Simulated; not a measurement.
An input meant for ZnH2 (charge 0, singlet; atoms displaced at random, 0.03 Å in each coordinate).

```yaml
crystal:
  periodic: [false, false, false]
  atoms:
    - {symbol: Zn, position_ang: [-0.016879, -0.023478, -0.006439]}
    - {symbol: H, position_ang: [-0.045386, -0.010758, 1.557427]}
    - {symbol: H, position_ang: [0.026698, 0.059362, -1.481765]}
basis:
  gaussian: {orbitals: cc-pVDZ}
magnetization: {spin_polarized: true, initial_magnetization: 1}
hamiltonian: {xc: {name: wB97}}
scf: {omitted_lower_state_checks: [starts]}
output: {forces: true}
```

```sh
$ dft run in.yaml --threads 4 --pin off --events-out ev --progress --plain --max-ram 3916MiB
```

It prints (some lines left out):

```
Error: a molecule whose nuclei and cores have a total charge of 32 cannot have a net charge of 0 together with 1 unpaired electrons
```

**Question.** Something in this input is off. What?

**Answer.** The number of unpaired electrons doesn't fit the electron count. The input was rejected before any iteration.

Cost: the run behind this (3 atoms in its input) lasted 0.05 s of wall time on 4 threads of Arm Neoverse V1. The host was shared, and the program was a development build.
